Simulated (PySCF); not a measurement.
Level of theory: B3LYP-D3(BJ)/def2-TZVP (PySCF). Gas-phase values, no solvent. B3LYP has the VWN-RPA correlation part, as in Gaussian. 

Reference species (SMILES): `[N+]([SiH3])[SiH3]` (charge +1, multiplicity 3).

highest occupied spin orbital: -14.49 eV

After one change: the highest occupied spin orbital falls by 0.86 eV.

Problem. Name the change that produced these shifts. The new species is one of these.
(A) `[AlH2][N+][SiH3]`
(B) `C=C[N+][SiH3]`
(C) `N#C[N+][SiH3]`
(D) `[NH+][SiH3]`

Solution. C, `N#C[N+][SiH3]`
